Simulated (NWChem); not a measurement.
```
           SMILES         formula  geometry optimised at
-  --------------  --------------  ---------------------
A  [SeH][Se][SeH]           H2Se3          PBE0/def2-SVP
B       [OH][PbH]  PbH2O, singlet    PBE-D3(BJ)/def2-SVP
C        [F][SnH]   SnHF, singlet          PBE0/def2-SVP
D          [SnH2]   SnH2, singlet          PBE0/def2-SVP
```

Task: Rank by lowest singlet excitation energy, lowest first, as NWChem gives it at PBE/def2-SVP, full TDDFT; def2 core potentials past Kr. Flexible species stand in one conformer each, which need not be the lowest.

Result: D (2.29 eV), C (2.66 eV), B (3.05 eV), A (3.58 eV)
